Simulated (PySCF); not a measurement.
H$_{8}$Si$_{3}$, triplet, at the geometry of the source list (a higher spin typed on purpose: for a closed-shell molecule this is an excited state); PBE/6-31G* (PySCF).

This input is right and runs as meant.

Input for PySCF:
```python
from pyscf import gto, scf, dft

mol = gto.M(
    atom='''
Si    1.83350000    0.72000000   -0.04900000
Si    0.18550000   -0.90700000   -0.10830000
Si   -1.96320000   -0.06790000    0.12610000
H     3.20460000    0.21970000   -0.17340000
H     1.64610000    1.69020000   -1.13010000
H     1.77910000    1.47330000    1.20670000
H     0.43970000   -1.92270000    0.92860000
H     0.28420000   -1.68650000   -1.35530000
H    -2.26320000    0.90450000   -0.92860000
H    -2.11210000    0.64330000    1.39840000
H    -3.03420000   -1.06710000    0.08490000
''',
    basis='6-31g*',
    spin=2,
    verbose=4,
)

mf = dft.UKS(mol)
mf.xc = 'pbe'
mf.kernel()
```

It converges to -872.51577 Eh.

Edit:
```diff
 mf = dft.UKS(mol)
-mf.xc = 'pbe'
+mf.xc = 'pbe,'
 mf.kernel()
```

**Question.** What happens when this is run?

**Answer.** A comma was put behind the name, which keeps the exchange part alone. The run ends without an error, but with the wrong result: -870.74141 Eh against -872.51577 Eh for the correct input (1113.4 kcal/mol). Signs: functional in use pbe, in place of pbe; <S^2> 2.01 in place of 2.00.

Edit:
```diff
 mf = dft.UKS(mol)
-mf.xc = 'pbe'
+mf.xc = ',pbe'
 mf.kernel()
```

**Question.** What does the program do after this edit?

**Answer.** A comma was put ahead of the name, which keeps the correlation part alone. The run doesn't converge: `SCF not converged.`.
